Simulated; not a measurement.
Input (RI-MP2/def2-QZVPPD):
A basis named .json is the Basis Set Exchange file of that set.

Input:
```yaml
crystal:
  periodic: [false, false, false]
  atoms:
    - {symbol: In, position_ang: [0.03171659, 0.00673677, 0.01266736]}
    - {symbol: H, position_ang: [-0.49704265, -1.67086301, -0.21062757]}
    - {symbol: H, position_ang: [-1.05707047, 1.34076124, -0.41007300]}
basis:
  gaussian:
    orbitals: def2-QZVPPD.json
    fitting: {mean_field: def2-universal-jkfit, correlation: def2-QZVPPD-RIFIT.json}
total_charge: -1
magnetization: {spin_polarized: false}
correlation: {method: mp2, electrons: outside_noble_gas}
```

Output:

```
Functional definition: HF
integrals: 0.07 GiB planned
254 factors; integrals over basis functions are off by at most 3.2e0 eV
422 factors; integrals over basis functions are off by at most 7.2e-1 eV
mean field: 0.24 GiB planned
mean field evaluation 1: about -5178.4537 eV, gradient 1.2e1 eV
mean field evaluation 2: about -5178.9638 eV, gradient 6.3e0 eV
mean field evaluation 4: about -5179.0676 eV, gradient 3.8e-1 eV
mean field evaluation 8: about -5179.0714 eV, gradient 1.6e-6 eV
mean field -5179.07136396 eV, -190.3273621249 hartree, gradient 1.6e-6 eV, S^2 0.000000; 0 other end points of the search recorded, 0 dependent functions left out; unrestricted orbitals would lower it
9 core orbitals not correlated
reference -5179.07136396 eV, -190.3273621249 hartree; 3, 3 occupied and 142, 142 virtual orbitals, 422 factors
second order -2.53143072 eV of doubles, -0.00000000 eV of singles
Total energy: -5181.60279468 eV, -190.4203904880 hartree
```

This state (charge -1, singlet) is run at the relaxed geometry of the species with charge 0 and multiplicity 2.
